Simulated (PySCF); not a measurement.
Here is a job for PySCF. It takes the ketenyl anion, HCCO⁻, with its C–O bond stretched far beyond equilibrium, and runs it as a singlet from a closed-shell reference. Other spin states aren't tried, so this need not be the ground state at this geometry.
```python
from pyscf import gto, scf, mcscf
import numpy

mol = gto.M(
    atom='''
C     0.017882   -0.126888   -1.227557
C     0.012039   -0.079027   -0.004614
H     0.100932   -0.678824   -2.129085
O    -0.072734    0.493942    2.146165
''',
    basis='6-31g*',
    charge=-1,
    spin=0,
    verbose=3,
)

mf = scf.RHF(mol)
mf.kernel()
mc = mcscf.CASSCF(mf, 3, 4)
mc.fix_spin_(ss=0.0)
mc.kernel()
occ = numpy.linalg.eigvalsh(mc.fcisolver.make_rdm1(mc.ci, mc.ncas, mc.nelecas))[::-1]
ss = mc.fcisolver.spin_square(mc.ci, mc.ncas, mc.nelecas)[0]
print('natural occupations', occ.round(4), ' <S^2>', round(ss, 4))
```

Task: What does this run give for the SCF-reference HOMO energy, nuclear repulsion energy, total energy, SCF-reference HOMO-LUMO gap, SCF-reference Mulliken (on the basis functions themselves) charges in atom order, natural occupations of the active orbitals?

Result: 
```yaml
SCF-reference HOMO energy: -3.93 eV
nuclear_repulsion_energy: 39.7568 Eh
total_energy: -150.9331 Eh
SCF-reference HOMO-LUMO gap: 12.74 eV
SCF-reference Mulliken (on the basis functions themselves) charges in atom order: C1 -0.59, C2 -0.19, H3 0.13, O4 -0.34
natural_occupations_of_the_active_orbitals: 2.00, 1.87, 0.14
```
